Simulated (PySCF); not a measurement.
Isomers of C4H5ClF2O.

All values: B3LYP/def2-SVPD (PySCF) at GFN2-xTB geometries, gas phase, one conformer each. Core orbitals are frozen in the response; Δα² is half the sum of the squared differences of the principal polarisabilities.

**Question.** Rank by HOMO energy, highest first.
A. `[F:1][CH2:2][C@@:3]([F:4])([Cl:5])[C@H:6]1[CH2:7][O:8]1` with F1–C2–C3–F4 -168°, C2–C3–C6–C7 -49°
B. `[F:1][C:2]([F:3])([Cl:4])[C@@H:5]1[CH2:6][CH2:7][O:8]1` with F1–C2–C5–C6 -179°
C. `[F:1][C:2]([F:3])([Cl:4])[CH:5]1[CH2:6][O:7][CH2:8]1` with F1–C2–C5–C6 44°

**Answer.** C (-7.58 eV), B (-7.83 eV), A (-8.34 eV).

All values together:

```tsv
SMILES	μ (D)	HOMO (eV)	LUMO (eV)	α (Å³)	Δα (Å³)
FC(F)(Cl)[C@@H]1CCO1	3.05	-7.83	-0.21	9.59	1.54
FC[C@@](F)(Cl)[C@H]1CO1	0.77	-8.34	-0.40	9.70	1.39
FC(F)(Cl)C1COC1	1.56	-7.58	-0.40	9.72	2.65
C[C@]1(C(F)(F)Cl)CO1	2.56	-8.40	-0.31	9.78	2.56
```

Conformers: `[F:1][C:2]([F:3])([Cl:4])[C@@H:5]1[CH2:6][CH2:7][O:8]1` with F1–C2–C5–C6 -179°; `[F:1][CH2:2][C@@:3]([F:4])([Cl:5])[C@H:6]1[CH2:7][O:8]1` with F1–C2–C3–F4 -168°, C2–C3–C6–C7 -49°; `[F:1][C:2]([F:3])([Cl:4])[CH:5]1[CH2:6][O:7][CH2:8]1` with F1–C2–C5–C6 44°; `[CH3:1][C@:2]1([C:3]([F:4])([F:5])[Cl:6])[CH2:7][O:8]1` with C1–C2–C3–F4 -173°.

Cost: 4 timed runs behind this (TDDFT B3LYP/def2-SVPD; inputs of 13 atoms) took 74 to 78 s of wall time each, on one thread of Arm Neoverse N1. The hosts were shared, so the times are rough.
